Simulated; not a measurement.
`BC[SiH](C)Cl` + `[CH3][Zn][F]` → `C[SiH](F)Cl` + `B[CH2][Zn][CH3]`  (redistribution)

Calculated with an electronic-structure code (gas phase, PBE0-D4/def2-TZVP geometries, no zero-point term in ΔE). CCSD(T)/CBS is the MP2 limit (def2-TZVPP, def2-QZVPP) plus CCSD(T) − MP2 in def2-TZVPP, frozen cores. Functionals use def2-TZVPP. Scalar relativity is left out up to krypton. One conformer a species, not always the lowest.

| level | ΔE (eV) |
| --- | --- |
| B2PLYP | -0.77 |
| MP2/def2-TZVPP | -0.80 |

Q: What does CCSD(T)/CBS give? (Estimate.)

A: The calculation gave: -0.72 eV. The listed levels differ from it by -0.05, -0.08 eV.

Largest T1 diagnostic among the species: 0.016.

The D4 term adds +0.06 eV with B3LYP and +0.03 eV with PBE0; it sums over pairs of atoms, weighted by their polarisabilities, and B3LYP, whose exchange is more repulsive, gets the larger term. In def2-TZVPP, CCSD(T) changes the Hartree–Fock value by −0.08 eV (the triples alone add −0.02 eV) and MP2 by −0.10 eV.

B3LYP here is the variant with VWN-RPA as its local correlation; programs differ in this.

Wall times of runs on species here (6 to 13 atoms): PBE0-D4/def2-TZVPP single point (4 runs), 0.75 to 4.2 s each; CCSD(T)/def2-TZVPP single point (2 runs), 38 s to 3.9 min each. They ran on 2 to 4 threads of various Arm Neoverse and Intel Xeon processors (where recorded). Some hosts were shared with other jobs. The program was a development build.
